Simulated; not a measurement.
Ideal-gas functions of AsFH4Sn (`[F][SnH2][AsH2]`) at 800 K and 1 bar, from a frequency run at PBE0-D4/def2-TZVP.

Molar mass 216.66 g/mol, point group C1 (symmetry number 1), electronic degeneracy 1, moments of inertia 63.341, 371.324, 421.856 u Å². Harmonic wavenumbers (cm⁻¹, unscaled): 60, 110, 229, 343, 512, 566, 599, 626, 659, 694, 986, 1938, 1951, 2197, 2218.

Use S(trans) = R[1.5 ln M + 2.5 ln T − 1.1517]; rotational temperatures θ = 24.2544 K / I; S(rot) = R[ln(√π/σ · √(T³/θAθBθC)) + 1.5]; for each mode x = 1.438777 ν̃/T, S = R[x/(eˣ − 1) − ln(1 − e⁻ˣ)] and H = RT x/(eˣ − 1); 1 cm⁻¹ = 0.0119627 kJ/mol; R = 8.31446 J/(mol·K).

By hand: the entropy, in J/(mol·K).

Translation 196.4. Rotation: θ = 0.3829, 0.0653, 0.0575 K, giving 127.8. Vibration, mode by mode: 26.83, 21.80, 15.75, 12.46, 9.29, 8.52, 8.09, 7.75, 7.37, 6.99, 4.56, 1.17, 1.15, 0.81, 0.78, in all 133.3. Electronic 0.0. Sum 457.5 J/(mol·K).

By hand: H − E and G − E in kJ/mol, counted from the electronic energy.

Zero-point energy ½ × 13688 × 0.0119627 = 81.9; thermal vibration 49.4; translation, rotation and pV give 4 RT = 26.6. H − E = 157.9 kJ/mol, and G − E = 157.9 − 800 × 457.5/1000 = -208.1 kJ/mol.

Vibration gives 29 % of the entropy, 48.6 J/(mol·K) of it from the modes under 150 cm⁻¹: soft modes count most, and the harmonic formula is weakest for them. The sum counts one conformer and one mirror image; others add a mixing term.

Wall times of runs on this molecule (7 atoms): PBE0-D4/def2-TZVP relaxation, 1.7 min; PBE0-D4/def2-TZVP vibrational analysis, 2.9 min. They ran on 2 threads of Intel Xeon Platinum 8259CL. The hosts were shared, and the program was a development build.
